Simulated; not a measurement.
The numbers below are computed, except where a source is named.
All-electron atom: a nucleus of charge 101.1 with 100 electrons in [Rn] 5f13 7s1. Code: a radial shooting solver on a logarithmic mesh with Libxc functionals. Model: Dirac Kohn-Sham, PBE, spin-unpolarised, spherical densities, finite nucleus; open shells fill j = l - 1/2 first; Fermi nuclear charge, rms radius 5.89 fm (estimated from 0.836 A^(1/3) + 0.57 fm).

Unscreened Slater integrals over Kohn-Sham orbitals (cm^-1). Large and small components are both included.

integral,value
"F0(7s1/2,7s1/2)",58062
"F0(7s1/2,5f7/2)",73610
"G3(7s1/2,5f7/2)",4094.6
"F0(7s1/2,5f5/2)",73842
"G3(7s1/2,5f5/2)",3741.0
"F0(7s1/2,6p3/2)",70801
"G1(7s1/2,6p3/2)",9608.1
"F0(5f7/2,5f7/2)",183200
"F2(5f7/2,5f7/2)",89286
"F4(5f7/2,5f7/2)",57909
"F6(5f7/2,5f7/2)",42404
"F0(5f7/2,5f5/2)",186620
"F2(5f7/2,5f5/2)",91148
"F4(5f7/2,5f5/2)",59189
"G2(5f7/2,5f5/2)",90980
"G4(5f7/2,5f5/2)",59103
"G6(5f7/2,5f5/2)",43310
"F0(5f7/2,6p3/2)",137220
"F2(5f7/2,6p3/2)",57093
"G2(5f7/2,6p3/2)",35649
"G4(5f7/2,6p3/2)",26245
"F0(5f5/2,5f5/2)",190210
"F2(5f5/2,5f5/2)",93203
"F4(5f5/2,5f5/2)",60624
"F0(5f5/2,6p3/2)",138570
"F2(5f5/2,6p3/2)",56434
"G2(5f5/2,6p3/2)",33722
"G4(5f5/2,6p3/2)",25064
"F0(6p3/2,6p3/2)",119210
"F2(6p3/2,6p3/2)",64753

Timing: the calculation behind this took 0.18 s of wall time on one thread (processor not recorded).
